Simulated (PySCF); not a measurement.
Work out the structure from these simulated measurements.

Formula: C7H7N.

| Item | Value |
| --- | --- |
| Dipole | 4.10 D [PBE0/def2-SVPD] |
| NMR, other nuclei | isotropic shieldings of nuclei other than C and H, by class: -32 (1 N) ppm [GIAO PBE0/pcSseg-1] |
| Polarisability | 85.3 au [PBE0/def2-SVPD] |
| 13C NMR | chemical shifts (computed TMS as zero) by class: 151.7 (1 C), 151.6 (1 C), 125.1 (1 C), 116.5 (1 C), 115.0 (1 C), 35.9 (1 C), 26.6 (1 C) ppm [GIAO PBE0/pcSseg-1] |
| UV, first state | lowest singlet excitation: 5.22 eV (237 nm, f = 0.296) [TDDFT PBE0/def2-SVPD] |
| 1H NMR | chemical shifts (computed TMS as zero) by class: 5.94 (1 H), 5.86 (1 H), 5.59 (1 H), 5.36 (1 H), 3.35 (1 H), 3.05 (1 H), 2.98 (1 H) ppm [GIAO PBE0/pcSseg-1] |
| Rotational structure | rotational constants A, B, C: 3.736, 1.626, 1.276 GHz [GFN2-xTB] |
| Triplet | lowest triplet excitation (Tamm–Dancoff): 2.88 eV [TDA PBE0/def2-SVPD] |

Gas-phase values; electronic properties from PySCF, density fitting. Levels stand in brackets. Isolated species at its GFN2-xTB geometry, gas phase. NMR classes are plain means over equivalent atoms (diastereotopic ones count apart unless rotation or inversion swaps them), as if these changed places fast.

Question: Give a SMILES that accounts for the data.

Answer: Numbering: `[CH2:1]=[C:2]1[CH2:3][C@H:4]([C:5]#[N:6])[C:7]1=[CH2:8]`. Its formula, C7H7N, gives 5 degrees of unsaturation: 1 ring and 4 π bonds in the structure found. 7 carbons fall into 7 classes; from least to most shielded: fully substituted alkene carbon [C2] (151.7 ppm), fully substituted alkene carbon [C7] (151.6 ppm), nitrile carbon [C5] (125.1 ppm), terminal =CH2 carbon [C8] (116.5 ppm), terminal =CH2 carbon [C1] (115.0 ppm), allylic carbon [C3] (35.9 ppm), sp3 carbon next to a nitrile [C4] (26.6 ppm). Hydrogen classes from least to most shielded: 1 H on a terminal =CH2 carbon, C8 (5.94 ppm), 1 H on a terminal =CH2 carbon, C1 (5.86 ppm), 1 H on a terminal =CH2 carbon, C8 (5.59 ppm), 1 H on a terminal =CH2 carbon, C1 (5.36 ppm), 1 H on an sp3 carbon next to a nitrile, C4 (3.35 ppm), 1 H on an allylic carbon, C3 (3.05 ppm), 1 H on an allylic carbon, C3 (2.98 ppm). The other shieldings belong to: -32 ppm, nitrile nitrogen [N6]. S1 is mainly HOMO→LUMO (weight 0.98); the largest Löwdin shares of the orbital it empties are 0.27 on a terminal =CH2 carbon, 0.23 on a terminal =CH2 carbon, 0.18 on a fully substituted alkene carbon and 0.16 on a fully substituted alkene carbon, of the orbital it fills 0.22 on a terminal =CH2 carbon, 0.20 on a terminal =CH2 carbon, 0.16 on a fully substituted alkene carbon and 0.14 on a fully substituted alkene carbon. The optimised geometry has point group C1 and is an asymmetric top. Structure: `C=C1C[C@H](C#N)C1=C`. Computed isomers that give other values at the same levels: `C=Cc1ccncc1` (13C chemical shifts (computed TMS as zero) by class: 156.6 (2 C), 148.3 (1 C), 144.0 (1 C), 125.0 (2 C), 123.5 (1 C) ppm); `[H]/N=C\C1=C[C@@H]2[C@@H]3[C@H]1[C@H]23` (rotational constant A: 6.350 GHz; this holds for the one conformer computed); `C=Cc1ccccn1` (rotational constant A: 5.380 GHz; this holds for the one conformer computed). The assignments are read from this structure; whether some other isomer fits the data as well wasn't checked. The mirror image fits equally.

Run times: 5 timed runs behind this (inputs of 15 atoms) needed 16 to 54 s of wall time each (median 39 s), on one thread of Arm Neoverse N1 (where recorded). Of these: PBE0/pcSseg-1 NMR shielding (2 runs), 16 to 35 s each; TDDFT PBE0/def2-SVPD, 54 s. Each time covers all that its run computed. Some hosts were shared, so the times are rough.
